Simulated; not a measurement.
All-electron atom: Cf2+ in [Rn] 5f10. All-electron calculation, scalar-relativistic Kohn-Sham, PBE, spin-unpolarised, spherical densities, point nucleus. Program: a radial shooting solver on a logarithmic mesh with Libxc functionals.

Local quantities along the radius. ELF = 1/(1 + alpha^2) is the electron localisation function; alpha = (tau - tau_W)/tau_unif compares the Pauli kinetic energy density with that of the uniform gas; 4 pi r^2 rho is in e/bohr; -r V(r) is the screened charge that the Kohn-Sham potential presents (atomic units). tau is taken from the large components.

| r (bohr) | ELF | alpha | 4 pi r^2 rho | -r V(r) |
|---|---|---|---|---|
| 0.0007019 | 1.000 | 0.01638 | 20.46 | 97.56 |
| 0.0009665 | 1.000 | 0.01925 | 30.31 | 97.36 |
| 0.00132 | 0.999 | 0.02335 | 43.60 | 97.09 |
| 0.001804 | 0.999 | 0.02969 | 61.10 | 96.73 |
| 0.002484 | 0.998 | 0.04051 | 83.21 | 96.23 |
| 0.003394 | 0.996 | 0.05952 | 107.0 | 95.57 |
| 0.004637 | 0.991 | 0.09701 | 129.0 | 94.71 |
| 0.006385 | 0.968 | 0.1825 | 143.0 | 93.54 |
| 0.008723 | 0.871 | 0.3846 | 143.1 | 92.05 |
| 0.01192 | 0.586 | 0.8412 | 132.2 | 90.13 |
| 0.01641 | 0.342 | 1.386 | 126.1 | 87.60 |
| 0.02242 | 0.438 | 1.133 | 145.3 | 84.52 |
| 0.03063 | 0.693 | 0.6662 | 183.1 | 80.73 |
| 0.04218 | 0.721 | 0.6222 | 194.2 | 75.93 |
| 0.05763 | 0.441 | 1.126 | 164.2 | 70.32 |
| 0.07873 | 0.409 | 1.203 | 162.6 | 63.82 |
| 0.1084 | 0.691 | 0.6689 | 191.4 | 56.36 |
| 0.1481 | 0.513 | 0.9737 | 150.7 | 48.37 |
| 0.2023 | 0.366 | 1.316 | 123.2 | 40.02 |
| 0.2787 | 0.707 | 0.6431 | 140.3 | 31.66 |
| 0.3807 | 0.494 | 1.012 | 83.82 | 24.19 |
| 0.5201 | 0.369 | 1.307 | 49.38 | 17.77 |
| 0.7162 | 0.633 | 0.7608 | 43.56 | 12.27 |
| 0.9785 | 0.445 | 1.117 | 25.80 | 8.034 |
| 1.337 | 0.489 | 1.023 | 14.79 | 5.276 |
| 1.841 | 0.505 | 0.9902 | 6.727 | 3.672 |
| 2.515 | 0.203 | 1.979 | 1.728 | 2.852 |
| 3.436 | 0.015 | 8.101 | 0.2201 | 2.531 |
| 4.731 | 0.000 | 64.48 | 0.01209 | 2.282 |
| 6.464 | 0.000 | 713.4 | 0.0003078 | 2.096 |

On this mesh the ELF has minima near r = 0.016, 0.068, 0.17, 0.45, 1.1 bohr, which separate the shells, and maxima near 0.036 (0.75), 0.11 (0.69), 0.28 (0.71), 0.72 (0.63), 1.6 (0.54).

Time and hardware: the calculation behind this took 0.26 s of wall time on one thread (processor not recorded).
